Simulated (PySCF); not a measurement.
A GIAO shielding run with PySCF (density fitting, non-relativistic, gas phase) on SMILES C=CCCS[SiH3], C4H10SSi:

```
{"job": {"kind": "nmr", "xc": "B97-D", "basis": "pcSseg-1", "pop": false}, "charge": 0, "multiplicity": 1}
C      2.861021    -0.210484    -0.123197
C      2.114905     0.892963    -0.201043
C      0.710257     1.064344     0.291840
C      0.098653    -0.163642     0.938992
S     -1.564568     0.115347     1.650700
Si    -2.734623     0.361163    -0.124855
H      3.881168    -0.230279    -0.514223
H      2.494493    -1.136139     0.329068
H      2.548822     1.785160    -0.669144
H      0.676250     1.905487     1.006816
H      0.081056     1.394579    -0.555292
H      0.050441    -1.007873     0.233527
H      0.707032    -0.493297     1.794816
H     -4.157019     0.277857     0.313681
H     -2.516112     1.672230    -0.810393
H     -2.416487    -0.730137    -1.097277
```

Hardware: 1 thread of an Arm Neoverse V1, shared host.

(1) How large is the calculation?

(2) How long does it take?

(3) And these other runs on the same molecule and hardware: GIAO shielding at B97-2/pcSseg-1; GIAO shielding at BHandHLYP/pcSseg-1; GIAO shielding at CAM-B3LYP/pcSseg-1; GIAO shielding at LC-wPBE/pcSseg-1; GIAO shielding at WP04/pcSseg-1; GIAO shielding at wB97X-D/pcSseg-1?

Results:

(1) 64 electrons, 166 basis functions and 906 auxiliary functions.

(2) 27 s of wall time, with 15 SCF cycles. Times on a shared host scatter by some tens of per cent.

(3) B97-2/pcSseg-1: 166 functions, 20 s; BHandHLYP/pcSseg-1: 166 functions, 20 s; CAM-B3LYP/pcSseg-1: 166 functions, 28 s; LC-wPBE/pcSseg-1: 166 functions, 36 s; WP04/pcSseg-1: 166 functions, 21 s; wB97X-D/pcSseg-1: 166 functions, 26 s.
